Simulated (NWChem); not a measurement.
|  | SMILES | formula | geometry optimised at |
|---|---|---|---|
| A | Cl[Se]Br | SeBrCl | PBE0/def2-SVP |
| B | Cl[SiH2]N | SiNH4Cl | B3LYP/6-31G* (spherical d) |
| C | F[SiH2][SeH] | SiH3SeF | B3LYP/6-31G* (spherical d) |
| D | [SH][In]([Cl])[Cl] | InHSCl2 | PBE0/def2-SVP |

Q: Rank by lowest singlet excitation energy, lowest first, as NWChem gives it at Hartree-Fock/def2-SVP, TDHF; def2 core potentials past Kr. Flexible species stand in one conformer each, which need not be the lowest.

A: A (3.13 eV), D (5.70 eV), C (6.15 eV), B (8.46 eV)
